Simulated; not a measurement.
HKO, charge +1, doublet, at the geometry of the source list (a state made from the parent by changing its charge; the spin is typed, not shown lowest).

Input for the program:
Input:
```yaml
crystal:
  periodic: [false, false, false]
  atoms:
    - {symbol: K, position_ang: [-1.19540000, -0.72060000, -0.97020000]}
    - {symbol: O, position_ang: [0.41450000, -0.04720000, 0.31440000]}
    - {symbol: H, position_ang: [0.78090000, 0.76790000, 0.65580000]}
basis:
  gaussian:
    orbitals: STO-3G
hamiltonian:
  xc: b3lyp
total_charge: 1
magnetization: {spin_polarized: false, initial_magnetization: 1}
```

Question: What number of basis functions does B3LYP/STO-3G give?

Answer: 19

Question: What total energy does B3LYP/STO-3G give?

Answer: -668.3469 Eh
